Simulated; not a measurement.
A set of 12 reactions (redistribution), with CCSD(T)/CBS values in kJ/mol:

```csv
reaction,ΔE
`O[Si](O)(O)F` + `F[SiH2]BC[SiH3]` → `O[Si](O)(F)[SiH2]F` + `OBC[SiH3]`,-23.3
`C=C[SiH](N)OC` + `[CH3][Al]([CH3])[NH2]` → `CO[SiH](N)N` + `C=[CH][Al]([CH3])[CH3]`,28.6
`O[SiH]([SiH3])Cl` + `[BH2][SnH2][SiH3]` → `B[SiH](O)[SiH3]` + `[SiH3][SnH2][Cl]`,29.6
`BN([SiH3])[SiH2]F` + `O[SiH2]B(F)Cl` → `BN([SiH3])[SiH2]Cl` + `O[SiH2]B(F)F`,-16.2
`Cl[SiH2]O[SiH2]Cl` + `C[Si](F)(F)Cl` → `F[Si](F)(Cl)[SiH2]Cl` + `CO[SiH2]Cl`,248.2
`BB(C)F` + `BCB(C)O` → `BCB(B)F` + `CB(C)O`,1.3
`C[CH2][Cd][Cl]` + `N[SiH](N)N[SiH3]` → `C[CH2][Cd][NH2]` + `N[SiH](Cl)N[SiH3]`,98.1
`C[CH](C)[AlH][NH2]` + `C[SiH](O)S` → `C[CH](C)[AlH][SH]` + `C[SiH](N)O`,-19.4
`Cl[SiH2]S[SiH](Cl)Cl` + `C[SiH](F)[SiH3]` → `F[SiH]([SiH3])[SiH2]Cl` + `CS[SiH](Cl)Cl`,125.8
`C[CH](C)[Sn][OH]` + `CC(C)BN` → `C[CH](C)[Sn][CH](C)C` + `NBO`,-17.1
`[F][In]([SH])[Br]` + `[OH][Ga]([OH])[OH]` → `[OH][In]([SH])[Br]` + `[OH][Ga]([OH])[F]`,3.4
`BB(O)S` + `[F][Ga]([F])[Br]` → `BB(O)Br` + `[F][Ga]([F])[SH]`,-2.6
```

Isolated molecules relaxed with PBE0-D4/def2-TZVP; ΔE leaves out vibrations. CCSD(T)/CBS is the MP2 limit (def2-TZVPP, def2-QZVPP) plus CCSD(T) − MP2 in def2-TZVPP, frozen cores. This one scheme is used for every species. DFT in def2-TZVPP. B3LYP here is the variant with VWN-RPA as its local correlation; programs differ in this. def2 core potentials past Kr. For Br, Cd, Ga, In, Sn outer-core shells are correlated without core-valence functions, which leaves a few kJ/mol of doubt a bond. Scalar relativity is left out up to krypton. Each species was taken in one conformer, which may not be the lowest.

Question: Give the mean, mean absolute and largest difference (level minus CCSD(T)/CBS, kJ/mol) for: r2SCAN-D4, B3LYP-D4, ωB97X-V, ωB97M-V, B2PLYP, PBE, r2SCAN, MP2/def2-TZVPP, SCS-MP2/def2-TZVPP, CCSD/def2-TZVPP, CCSD(T)/def2-TZVPP, MP2/def2-QZVPP, SCS-MP2/def2-QZVPP, MP2/CBS(def2). (An estimate is asked.)

Answer: the program gave:
```
             level  mean  mean absolute  largest
         r2SCAN-D4  -0.3            2.7      7.6
          B3LYP-D4  -2.0            4.1    -12.1
           ωB97X-V  -1.2            4.1    -11.0
           ωB97M-V   0.7            2.0      3.8
            B2PLYP  -0.3            2.5      7.5
               PBE  -5.6            9.1    -33.0
            r2SCAN  -0.2            2.8      9.4
    MP2/def2-TZVPP   1.1            4.7     11.1
SCS-MP2/def2-TZVPP   0.6            2.7      5.6
   CCSD/def2-TZVPP   0.1            1.9      4.1
CCSD(T)/def2-TZVPP  -0.6            1.7     -4.1
    MP2/def2-QZVPP   1.6            4.0     12.5
SCS-MP2/def2-QZVPP   1.1            2.1      7.3
     MP2/CBS(def2)   1.7            3.7     12.5
```

The largest T1 diagnostic in the set is 0.015, for `C[CH](C)[Sn][OH]` (customary mark 0.02).

CCSD(T)/CBS is a level of theory with its own doubt, and the functionals carry their triple-zeta basis error, so these figures describe this set and don't rank the functionals.

Wall times of runs on species here (4 to 21 atoms): PBE0-D4/def2-TZVPP single point (48 runs), 1.6 to 21 s each on 2 to 8 threads, plus one NVIDIA H100 GPU for 5 of the runs; r2SCAN-D4/def2-TZVPP single point (48 runs), 2.1 to 19 s each on 2 to 8 threads, plus one NVIDIA H100 GPU for 5 of the runs; B97M-V/def2-TZVPP single point (39 runs), 3.6 to 28 s each on 2 to 8 threads, plus one NVIDIA H100 GPU for 2 of the runs; wB97M-V/def2-TZVPP single point (48 runs), 4.9 to 32 s each on 2 to 8 threads, plus one NVIDIA H100 GPU for 5 of the runs; PBE0-D4/def2-TZVP relaxation (48 runs), 12 s to 2.6 min each on 2 to 8 threads, plus one NVIDIA H100 GPU for 6 of the runs; PBE0-D4/def2-TZVP vibrational analysis (38 runs), 22 s to 8.4 min each on 2 to 8 threads, plus one NVIDIA H100 GPU for one of the runs. They ran on various AMD EPYC, Arm Neoverse and Intel Xeon processors (where recorded). Some hosts and some GPUs were shared, so the times are rough. The program was a development build.
